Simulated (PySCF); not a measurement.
## How methods differ on the ionisation energy of Cm⁶⁴⁺

Cm⁶⁴⁺ [Ar] 3d10 4s2 4p2 (3P) → Cm⁶⁵⁺ [Ar] 3d10 4s2 4p1 (2P), as a difference of total energies. All numbers are calculated (PySCF 2.14, the spin-free X2C one-electron Hamiltonian (Gaussian nucleus), in an even-tempered Gaussian basis (18 s from 10 bohr⁻², ratio 2.5; 14 p from 14 bohr⁻², ratio 2.5; 7 d from 24 bohr⁻², ratio 2.5; 4 f from 63 bohr⁻², ratio 2.7; 4 g from 95 bohr⁻², ratio 2.7)). Correlated levels: outer shells: [Ne] frozen; virtual orbitals above 40 to 60 times the deepest correlated orbital energy dropped. The calculations carry no spin-orbit coupling.

```tsv
method	ionisation energy (eV)
UHF	4518.0
LDA	4520.5
PBE	4519.8
PBE0	4519.7
r2SCAN	4520.1
BP86	4520.2
revPBE	4519.5
MP2 (outer shells)	4519.2
SCS-MP2 (outer shells)	4519.0
```

Spin-orbit coupling is strong in these open shells (close to jj coupling). The scalar numbers leave it out and a first-order estimate fails, so it can dominate the gap to the real levels.

Breit and QED terms and the two-electron picture change are absent.

For comparison: 4791 ± 24 eV (theoretical estimate listed by NIST; NIST Atomic Spectra Database, ionization energies).
